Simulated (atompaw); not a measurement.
**At (Z = 85) PAW (atompaw): all-electron and pseudo phase curves**

* Element: astatine
* Generator: atompaw 4.2.0.5
* Type: PAW
* Functional: PBE
* Relativity: scalar-relativistic
* Frozen core: [Kr] 4d10 4f14
* Valence charge: 25
* Reference configuration: 5s2 5p6 5d10 6s2 6p5
* Partial waves: 5s (bound): rc 1.30 bohr; 6s (bound): rc 1.75 bohr; 5p (bound): rc 1.60 bohr; 6p (bound): rc 1.75 bohr; 5d (bound): rc 1.35 bohr; 5d channel at -2.2 Ry: rc 1.35 bohr
* Local potential: troulliermartins scheme with l = 3 at 0 Ry, radius 1.25 bohr
* Core correction: smooth core density matched at 1.60 bohr
* Augmentation charge: besselshape compensation charge, radius 1.70 bohr; PAW radius 1.75 bohr; waves and projectors: custom polynom2 7 10 vanderbiltortho

The phase is arctan(r·u′/u) with u = r·R(r), unwrapped; energies in Ry, scanned from -16 to 5 Ry. A pole is an energy at which the radial function vanishes at the test radius. The pseudo phase is shifted by a multiple of π to meet the all-electron one at the reference energy, and phase errors are pseudo minus all-electron; the curves can meet again beyond the range given. Levels narrower than the energy grid can be missing from the lists of poles.

Problem. For each channel, where are the poles, and over which energies does the pseudopotential scatter like the atom?

Solution.

| channel | radius (bohr) | reference energy (Ry) | poles, all-electron | poles, pseudo | unbroken range about the reference energy with phases within 0.05 rad | phase error 1 Ry above the reference energy (rad) |
| --- | --- | --- | --- | --- | --- | --- |
| s | 1.76 | -1.42 | -13.63, 4.69 | -13.63, 3.01 | below 2.4 | -0.009 |
| p | 1.76 | -0.49 | -8.34 | -8.34 | below 4.8 | -0.008 |
| d | 1.76 | -2.91 | -1.99 | -1.99 | the whole range | +0.000 |

Phases in the s channel:

```csv
E (Ry),all-electron,pseudo
-16.00,1.401,1.400
-15.04,1.386,1.384
-14.08,1.312,1.309
-13.12,-1.710,-1.712
-12.16,-1.743,-1.745
-11.20,-1.760,-1.762
-10.24,-1.776,-1.778
-9.28,-1.793,-1.796
-8.32,-1.814,-1.817
-7.36,-1.840,-1.844
-6.40,-1.875,-1.880
-5.44,-1.925,-1.931
-4.48,-2.002,-2.009
-3.52,-2.138,-2.146
-2.56,-2.429,-2.435
-1.60,-3.126,-3.126
-0.64,-3.953,-3.959
0.32,-4.329,-4.346
1.28,-4.497,-4.525
2.24,-4.589,-4.636
3.20,-4.649,-4.733
4.16,-4.692,-4.904
```

The atompaw run behind this took 9.5 s of wall time on one thread (processor not recorded).
